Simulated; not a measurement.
Basis-set extrapolation for CH₅BClFOSi, SMILES `FCO[SiH2]BCl` (PBE0-D4/def2-TZVP geometry, frozen core). Multiplicity 1, RHF reference.

```
                      def2-TZVPP   def2-QZVPP
                 HF  -988.380856  -988.413436
    MP2 correlation    -1.054088    -1.143586
CCSD(T) correlation    -1.148559      not run
```

Energies in hartree. Use E(X) = E(∞) + A·exp(−7.88·√X) for Hartree–Fock and E(X) = E(∞) + B·X^(−2.97) for correlation, with X = 3 and 4, and add CCSD(T) minus MP2 of the smaller set to the MP2 limit.

Problem. What is the CCSD(T) energy at the basis-set limit?

Solution. HF limit: -988.413436 + (-0.032580) × 0.13774 = -988.41792. MP2 limit: -1.143586 + (-0.089498) × 0.74074 = -1.20988. Higher-order term: -1.148559 − (-1.054088) = -0.09447. Total: -989.72227 hartree, 121.0 kcal/mol below CCSD(T)/def2-TZVPP.

Wall times of runs on this molecule (11 atoms): PBE0-D4/def2-TZVPP single point, 3.8 s; PBE0-D4/def2-TZVP relaxation, 4.4 min. They ran on 4 threads of Intel Xeon Platinum 8259CL. The hosts were shared, and the program was a development build.
